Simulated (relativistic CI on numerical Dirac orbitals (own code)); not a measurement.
Radial Dirac CI calculation of Fm2+.

Command:

```sh
python run_levels.py task.json out
```

Input:

```
atom Fm  Z=100  charge=2  electrons=98
nucleus A=257  rms_radius_fm=5.8852
hamiltonian dirac-coulomb  breit=on  qed=on  c_scale=1
orbitals kli  potential=per-configuration
slater_scale 1
correlation none
mixing on
grid step=0.0125 r_max=21.62
scf mixing=0.4 start=green max_iterations=57 tolerance=2e-08 node_fill=0.05
configurations
  [Rn] 5f12
end
```

Output:

```
SCF 1: [Rn] 5f12
 iter      energy (Ha)   residual   last orbital (Ha)
    1    -34802.307285   3.20e+00     -3.24496
    2    -34858.483230   1.16e+00     -1.86825
    3    -34862.133741   4.67e-01     -1.63308
    4    -34862.809532   2.39e-01     -1.65454
    5    -34862.957846   8.72e-02     -1.60789
    6    -34862.961931   2.76e-02     -1.57338
    7    -34862.967280   1.49e-02     -1.57820
    8    -34862.971688   1.08e-03     -1.58479
    9    -34862.971577   5.08e-04     -1.58460
   10    -34862.971476   3.97e-06     -1.58438
   11    -34862.971475   9.55e-07     -1.58438
   12    -34862.971475   6.24e-07     -1.58438
   13    -34862.971475   1.11e-08     -1.58438
orbital energies (Ha): 5p3/2 -10.2624  5d3/2 -6.0745  5d5/2 -5.5591  6s -2.9811  6p1/2 -2.1280  6p3/2 -1.5844  5f5/2 -1.0118  5f7/2 -0.9409
configuration averages (Ha): Dirac-Coulomb, Breit, QED
  5f12                        -34862.971475   51.223389   36.669557
levels: no., configuration, term, J, E (cm-1), weight
   1 5f12                   3H   6                0.0  0.98
   2 5f12                   3F   4             4123.4  0.60
   3 5f12                   3H   5            13130.9  1.00
   4 5f12                   3F   2            15024.8  0.47
   5 5f12                   3H   4            17227.8  0.39
   6 5f12                   3F   3            18485.6  1.00
   7 5f12                   3H   4            29827.2  0.55
   8 5f12                   3P   2            29857.4  0.52
   9 5f12                   3P   0            33606.6  0.84
  10 5f12                   1I   6            34747.1  0.98
  11 5f12                   3P   1            38019.2  1.00
  12 5f12                   1D   2            43777.1  0.48
  13 5f12                   1S   0            74452.9  0.84
lowest total energy -34775.171236 Ha
end: converged
```

Against the reference input this run has: end of the grid at 21.62 bohr. The reference run ends at -34775.171236 Ha with Breit and QED terms. The iteration limit was 57 against 150. The change (end of the grid at 21.62 bohr) leaves the energy and the levels as they were.

With so few configurations and no correlation, terms lie too far apart (by 10 to 50 % or more near neutrality), their order can be wrong, and levels of other configurations are missing. Terms and fine structure of an open d or f shell near neutrality can be off by tens of per cent either way.
